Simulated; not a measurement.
Results at the PBE0-D4/def2-TZVP geometry: size of the dipole moment (B3LYP/def2-TZVPP) 0.71 D; size of the dipole moment (PBE/def2-TZVPP) 0.74 D; HOMO energy (ωB97M-V/def2-TZVPP) -10.75 eV.

Each molecule was computed in one conformer, which needn't be the lowest.

**Question.** Which molecule gave them?
A. `N[CH](F)[SnH3]`
B. `C[SiH](Cl)CF`
C. `NB([SiH3])C[SiH3]`
D. `CC=C=C(O)Cl`

**Answer.** B. The others give `N[CH](F)[SnH3]`: 1.21, 1.24, -9.95; `CC=C=C(O)Cl`: 2.92, 2.79, -8.82; `NB([SiH3])C[SiH3]`: 2.33, 2.40, -9.89.

B3LYP here is the variant with VWN-RPA as its local correlation; programs differ in this.

Wall times of runs on species here: PBE0-D4/def2-TZVP relaxation (4 runs), 26 to 36 s each. They ran on 4 threads of various AMD EPYC, Arm Neoverse and Intel Xeon processors. Shared hosts; development build.
